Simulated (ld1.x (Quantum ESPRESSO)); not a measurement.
## Scattering properties, TM potential for S (Z = 16)

ld1.x (Quantum ESPRESSO) 7.5 input, shortened:

```
&input
   title='S', zed=16., rel=1, dft='PBE', iswitch=3,
   config='[Ne] 3s1.75 3p4.25 3d-2'
 /
 &inputp
   pseudotype=2, tm=.true., lloc=2,
   nlcc=.false.
 /
3
3S  1  0   1.75   0.00  1.25  1.25  0.0
3P  2  1   4.25   0.00  1.35  1.35  0.0
3D  3  2  -2.00   0.15  1.05  1.05  0.0
 &test
   configts(1)='3s1.75 3p4.25'
 /
```

The phase is arctan(r·u′/u) with u = r·R(r), unwrapped; energies in Ry, scanned from -3 to 5 Ry. A pole is an energy at which the radial function vanishes at the test radius. The pseudo phase is shifted by a multiple of π to meet the all-electron one at the reference energy, and phase errors are pseudo minus all-electron; the curves can meet again beyond the range given. Levels narrower than the energy grid can be missing from the lists of poles.

Problem. For each channel, where are the poles, and over which energies does the pseudopotential scatter like the atom?

Solution.

```json
{"channel": "s", "radius (bohr)": "1.50", "reference energy (Ry)": "-1.28", "poles, all-electron": "4.53", "poles, pseudo": "-2.55, 4.85", "unbroken range about the reference energy with phases within 0.05 rad": "above -2.1", "phase error 1 Ry above the reference energy (rad)": "+0.011"}
{"channel": "p", "radius (bohr)": "1.50", "reference energy (Ry)": "-0.53", "poles, all-electron": "none", "poles, pseudo": "4.27", "unbroken range about the reference energy with phases within 0.05 rad": "below 3.3", "phase error 1 Ry above the reference energy (rad)": "-0.012"}
{"channel": "d", "radius (bohr)": "1.50", "reference energy (Ry)": "0.15", "poles, all-electron": "none", "poles, pseudo": "none", "unbroken range about the reference energy with phases within 0.05 rad": "the whole range", "phase error 1 Ry above the reference energy (rad)": "+0.001"}
```

Note: ghost state, extra bound levels that the all-electron valence spectrum of the same l lacks: s at -35.0 eV. A true bound ghost makes a file unfit for plane-wave use.

Phases in the s channel:

| E (Ry) | all-electron | pseudo |
| --- | --- | --- |
| -3.00 | 0.818 | 3.873 |
| -2.52 | 0.646 | 1.145 |
| -2.04 | 0.387 | 0.419 |
| -1.56 | 0.023 | 0.026 |
| -1.08 | -0.390 | -0.389 |
| -0.60 | -0.737 | -0.730 |
| -0.12 | -0.978 | -0.967 |
| 0.36 | -1.139 | -1.126 |
| 0.84 | -1.250 | -1.236 |
| 1.32 | -1.329 | -1.315 |
| 1.80 | -1.389 | -1.375 |
| 2.28 | -1.436 | -1.422 |
| 2.76 | -1.474 | -1.460 |
| 3.24 | -1.505 | -1.492 |
| 3.72 | -1.532 | -1.519 |
| 4.20 | -1.556 | -1.542 |
| 4.68 | -1.577 | -1.564 |

Time and hardware: the run behind this took 1.8 s of wall time on one thread (processor not recorded).
